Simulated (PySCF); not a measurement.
Mapped SMILES: `[N:1]#[C:2][SiH2:3]/[CH:4]=[C:5]1[CH:6]=[CH:7][C:8]\1=[CH:9]/[F:10]` (H(Xn): hydrogen on atom n).

Single conformer, non-relativistic, in vacuum, rapidly exchanging positions averaged. Structure optimised with GFN2-xTB; GIAO PBE0/pcSseg-1 shieldings; PySCF 2.14.0 with density-fitted response routines.

Task: Predict the 2D correlation tables (HSQC, COSY, HMBC).

Result: 

HSQC (one-bond C–H):
```
          δH          δC
7.91 (H(C6))  151.1 (C6)
7.79 (H(C7))  156.4 (C7)
6.91 (H(C9))  143.9 (C9)
4.84 (H(C4))   97.7 (C4)
```

COSY cross peaks (H two or three bonds apart, from the bond graph; peaks can be absent where the dihedral angle is near 90°):
```
          δH             δH
7.91 (H(C6))   7.79 (H(C7))
4.84 (H(C4))  4.83 (H(Si3))
```

HMBC (two and three bonds, from the bond graph):
```
           δH                                              δC
 7.91 (H(C6))   165.8 (C5), 156.4 (C7), 133.3 (C8), 97.7 (C4)
 7.79 (H(C7))  165.8 (C5), 151.1 (C6), 143.9 (C9), 133.3 (C8)
 6.91 (H(C9))              165.8 (C5), 156.4 (C7), 133.3 (C8)
 4.84 (H(C4))  165.8 (C5), 151.1 (C6), 133.3 (C8), 125.8 (C2)
4.83 (H(Si3))               165.8 (C5), 125.8 (C2), 97.7 (C4)
```

References, each an isolated molecule treated in the same way: TMS for ¹H (σ = 31.72 ppm), ¹³C (σ = 186.93 ppm).

Shifts are as computed. Against solution values, carbons near 30 ppm lie about +3 ppm off and those near 130 ppm about +5 ppm. Of 1309 compounds with measured shifts, 239 miss one by over three times the rms of a fit or turn the order of signals round; such compounds aren't used in these exercises.

Cost: the PBE0/pcSseg-1 NMR shielding run behind this (16 atoms in its input) took 71 s of wall time on one thread of Arm Neoverse N1, with a peak memory of 0.92 GiB. The host was shared with other jobs.
